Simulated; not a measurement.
Candidate structures and what became of them. Cl4HSi2, drawn as Cl[SiH][Si](Cl)(Cl)Cl. Multiplicity 2 throughout.

Start A:

```xyz
7

Cl     2.5570    -1.1827    -0.0608
Si     1.2427     0.1946    -0.7274
Si    -0.8732    -0.0170     0.1501
Cl    -1.6940     1.5107     1.2216
Cl    -0.9656    -1.6462     1.3654
Cl    -2.1310    -0.3676    -1.4109
H      1.8641     1.5080    -0.5382
```
Charge 0, spin multiplicity 2.

The numbers are results of PBE0/def2-TZVP, unrestricted, not measurements.

```tsv
	start	first stationary point	final structure	point group; torsions Cl1-Si2-Si3-Cl4 (°)	ΔE (kcal/mol)
A	torsions set: Cl1-Si2-Si3-Cl4 = 120 deg	minimum	same bonds	C1; 179	0.0
B	torsions set: Cl1-Si2-Si3-Cl4 = 180 deg	minimum	same bonds	C1; 179	0.0
C	flat 2D drawing taken as the geometry	saddle of order 2 (Cs; mode on H; against the end: Cl–Si 2.03/2.06/2.11/2.16 against 2.04/2.05 Å; Si–Si 2.24 against 2.33 Å; sorted bond angles differing by up to 67°, perhaps another electronic state)	same bonds	C1; 58	0.0
D	torsions set: Cl1-Si2-Si3-Cl4 = 0 deg	minimum	same bonds	C1; 59	0.0
E	torsions set: Cl1-Si2-Si3-Cl4 = 90 deg	minimum	same bonds	C1; 59	0.0
F	reference geometry (rough xTB geometry)	minimum	same bonds	C1; 59	0.0
G	torsions set: Cl1-Si2-Si3-Cl4 = -60 deg	minimum	same bonds	C1; -63	0.0
```

A symmetric start tends to keep its symmetry and may stop on a saddle point; such points were followed down their imaginary modes. ΔE is the electronic energy of the final structure above the lowest one found. Bonds are judged by distance (1.2 times the sum of covalent radii, 1.32 for bridging hydrogen, 1.5 where pieces are held stiffly; atoms across a flat four-ring of two O, N, S or halogen bridges, and doubly bridged s-block atoms, are not joined). An optimiser finds the nearest stationary point, so a lower structure may exist.
